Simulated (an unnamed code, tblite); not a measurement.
Complexes of Zr with 0 d electrons: gap (eV) at several levels, gas phase, relaxed structures; the unnamed code, xTB through tblite. Core potentials for Zr in the def2 sets, no spin–orbit coupling. Names give formal oxidation states. The structures are stationary points that may keep the symmetry of their start.

```csv
species,state,geometry,GFN1-xTB,GFN2-xTB,PBE-D4/def2-TZVP,r2SCAN-D4/def2-TZVP,PBE0-D4/def2-SVP,PBE0-D4/def2-TZVP
ZrH2Cl2,singlet,PBE-D4/def2-TZVP,2.44,2.57,3.75,4.31,6.06,6.05
ZrMeF3 (CH3F3Zr),singlet,PBE0-D4/def2-SVP,2.47,3.44,4.86,5.36,7.20,7.16
ZrCp(SMe)3 (C8H14S3Zr),singlet,PBE-D4/def2-SVP,1.98,1.52,3.08,3.41,4.91,4.89
(OH)2Zr(OSiH2)2O (ZrSi2O5H6),singlet,B3LYP-D4/def2-SVP,3.21,4.21,5.47,6.08,7.77,7.72
ZrBrF3,singlet,PBE0-D4/def2-SVP,3.01,3.86,5.23,5.73,7.38,7.37
Zr(OH)2Cl2 (ZrCl2O2H2),singlet,r2SCAN-D4/def2-SVP,3.60,3.55,5.38,5.91,7.68,7.59
ZrCp2(ox) (C12H10O4Zr),singlet,PBE-D4/def2-SVP,1.86,2.14,2.58,2.93,4.73,4.76
```

Q: Estimate the rows for Zr(NH2)Cl3 (ZrNCl3H2) (singlet, PBE-D4/def2-SVP geometry); cis-ZrF2(guanMe)2 (C10H24F2N6Zr) (singlet, PBE-D4/def2-SVP geometry); ZrCp2Cl2 (C10H10Cl2Zr) (singlet, PBE-D4/def2-SVP geometry).

A: 
```
                         species    state         geometry  GFN1-xTB  GFN2-xTB  PBE-D4/def2-TZVP  r2SCAN-D4/def2-TZVP  PBE0-D4/def2-SVP  PBE0-D4/def2-TZVP
           Zr(NH2)Cl3 (ZrNCl3H2)  singlet  PBE-D4/def2-SVP      2.04      2.35              3.91                 4.37              6.14               6.11
cis-ZrF2(guanMe)2 (C10H24F2N6Zr)  singlet  PBE-D4/def2-SVP      1.92      3.03              3.58                 3.99              5.72               5.68
          ZrCp2Cl2 (C10H10Cl2Zr)  singlet  PBE-D4/def2-SVP      1.96      2.24              3.25                 3.58              5.17               5.10
```

Over the 10 species that have every level, the mean is 2.45 at GFN1-xTB, 2.89 at GFN2-xTB, 4.11 at PBE-D4/def2-TZVP, 4.56 at r2SCAN-D4/def2-TZVP, 6.27 at PBE0-D4/def2-SVP, 6.24 at PBE0-D4/def2-TZVP. Orbital gaps grow with the share of exact exchange and aren't one observable across functionals.

Timing: r2SCAN-D4/def2-SVP relaxation in the unnamed code (7 atoms), 28 s on 4 threads. The times give a sense of scale. The hosts were shared, and the unnamed code was a development build.
